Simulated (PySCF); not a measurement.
Dipole polarisabilities along the alkaline earths

Calculated with PySCF 2.14 for the ground configurations, without spin-orbit coupling: coupled response for Hartree-Fock and DFT, finite fields for MP2 and CCSD(T), with Be 1s2; Mg [Ne]; Ca [Ar]; Sr [Kr]; Ba [Xe]; Ra [Rn] frozen. Mean α in bohr³, C₆ of like pairs in atomic units.

```
                                     species  α UHF  α PBE  α PBE0  α MP2  α CCSD(T)  α recommended (Schwerdtfeger and Nagle)  C₆ UHF  C₆ PBE  C₆ PBE0
 Be [He] 2s2 (aug-cc-pVDZ-DK, spin-free X2C)  44.89  42.30   42.59  42.08      37.70                             37.74 ± 0.03   279.3   255.8    258.3
 Mg [Ne] 3s2 (aug-cc-pVDZ-DK, spin-free X2C)  80.62  73.08   74.32  75.93      74.15                               71.2 ± 0.4   753.9   647.7    666.0
Sr [Kr] 5s2 (aug-cc-pVDZ-X2C, spin-free X2C)  230.8  192.2   200.5  217.8      230.7                              197.2 ± 0.2    4011    3066     3267
Ba [Xe] 6s2 (aug-cc-pVDZ-X2C, spin-free X2C)  322.1  259.5   273.0  305.2      342.0                                 272 ± 10    6824    4992     5381
Ra [Rn] 7s2 (aug-cc-pVDZ-X2C, spin-free X2C)  297.6  239.7   251.1  287.6      316.3                                  246 ± 4    6377    4693     5024
```

Task: Fill in the row of Ca [Ar] 4s2 (aug-cc-pVDZ-X2C, spin-free X2C).

Result: α UHF 182.4; α PBE 155.9; α PBE0 161.3; α MP2 171.5; α CCSD(T) 176.0; α recommended (Schwerdtfeger and Nagle) 160.8 ± 4; C₆ UHF 2707; C₆ PBE 2138; C₆ PBE0 2255.

Hartree-Fock lacks correlation. MP2 and CCSD(T) carry the error of the frozen core. All values carry a basis error.
